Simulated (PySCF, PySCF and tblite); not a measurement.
A run on one conformer of C3H7FGe, numbered as in [CH2:1]=[CH:2][CH2:3][GeH2:4][F:5], from an ensemble study. The sound level was mPW1PW91/pcSseg-1 (IEF-PCM, benzene) on GFN2-xTB geometries.

Input:

```
{"job": {"xc": "LC-wPBE", "basis": "cc-pVDZ", "gauge": [10, 10, 10], "kind": "nmr", "pop": false}, "charge": 0, "multiplicity": 1}
C     -2.075666     0.486702     0.063693
C     -1.091352    -0.342726     0.360099
C      0.098561    -0.571181    -0.503744
Ge     1.766533     0.230180     0.229041
F      2.993697    -0.131370    -0.973491
H     -2.918266     0.628040     0.718253
H     -2.078063     1.057328    -0.850922
H     -1.112156    -0.903474     1.286339
H      0.287666    -1.641844    -0.618988
H     -0.057746    -0.144359    -1.496756
H      1.828361     1.734265     0.297141
H      2.359629    -0.402247     1.463310
```

Command: OMP_NUM_THREADS=1 python ens_run.py task.json out

Output:

```
coarse grid: 45560 points
cycle   1  E = -2294.8524684692  dE = -1.236e-01  |g| = 6.731e-01  |ddm| = 5.875e+00
cycle   2  E = -2294.8463361368  dE =  6.132e-03  |g| = 7.964e-01  |ddm| = 2.325e+00
cycle   3  E = -2294.9457465445  dE = -9.941e-02  |g| = 4.654e-02  |ddm| = 1.023e+00
cycle   4  E = -2294.9463662985  dE = -6.198e-04  |g| = 1.863e-02  |ddm| = 1.153e-01
cycle   5  E = -2294.9464693348  dE = -1.030e-04  |g| = 3.340e-03  |ddm| = 5.825e-02
cycle   6  E = -2294.9464736068  dE = -4.272e-06  |g| = 9.711e-04  |ddm| = 9.987e-03
final grid: 95872 points
cycle   7  E = -2294.9463356741  dE = -4.478e-07  |g| = 5.865e-04  |ddm| = 3.395e-03
cycle   8  E = -2294.9463357527  dE = -7.867e-08  |g| = 4.461e-04  |ddm| = 1.789e-03
cycle   9  E = -2294.9463358050  dE = -5.229e-08  |g| = 9.555e-05  |ddm| = 7.281e-04
cycle  10  E = -2294.9463358098  dE = -4.810e-09  |g| = 3.640e-05  |ddm| = 3.222e-04
cycle  11  E = -2294.9463358104  dE = -5.339e-10  |g| = 1.010e-05  |ddm| = 1.184e-04
converged SCF energy = -2294.9463358104

GIAO shielding tensors (ppm)
atom      isotropic    diamagn.    paramagn.     s11        s22        s33       span
  0 C      -97.886      -2.044     -95.842   -397.411   -252.173    355.926    753.338
  1 C     -159.600      89.982    -249.581   -541.570   -319.496    382.267    923.836
  2 C     -702.489    -676.511     -25.978  -1229.938  -1158.717    281.187   1511.124
  3 Ge    1371.399    3251.729   -1880.329   1234.193   1312.340   1567.665    333.472
  4 F      366.201     313.358      52.843   -396.222    228.349   1266.474   1662.696
  5 H     -101.948    -225.677     123.729   -451.451   -182.499    328.105    779.557
  6 H     -187.216    -389.779     202.563   -495.259   -350.465    284.075    779.334
  7 H      -83.302      27.747    -111.049   -517.978   -170.724    438.795    956.773
  8 H     -756.447   -1307.482     551.035  -1231.528  -1176.861    139.050   1370.578
  9 H     -651.838   -1055.562     403.724  -1132.869  -1029.193    206.548   1339.417
 10 H     1326.784    1812.213    -485.429   -416.383   1956.073   2440.661   2857.044
 11 H      923.765    1287.269    -363.504   -723.699   1352.612   2142.382   2866.081
```

Question: What is wrong with this calculation?

Answer: The setting at fault: common gauge origin in a small basis. (The functional and solvent model also differ from the sound level's.) Self-consistency was reached.

Time and hardware: 3 timed runs behind this (inputs of 12 atoms) needed 13 to 65 s of wall time each, on one thread of Arm Neoverse V1. Among them: common gauge origin LC-wPBE/cc-pVDZ NMR shielding in PySCF, 13 s. The hosts were shared with other jobs, which can slow a run.
